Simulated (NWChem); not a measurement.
|  | SMILES | formula | geometry optimised at |
|---|---|---|---|
| A | CO[SiH2]F | CH5FOSi | PBE0/def2-SVP |
| B | OC[SiH2]F | CH5FOSi | PBE0/def2-SVP |
| C | C=C(F)F | C2H2F2 | B3LYP/6-31G* (spherical d) |
| D | [SiH2](O)CF | CH5FOSi | PBE0/def2-SVP |

**Question.** Rank by dipole moment, lowest first, as NWChem gives it at r2SCAN/def2-TZVP. Flexible species stand in one conformer each, which need not be the lowest.

**Answer.** D (0.47 D), C (1.13 D), A (1.55 D), B (2.35 D)
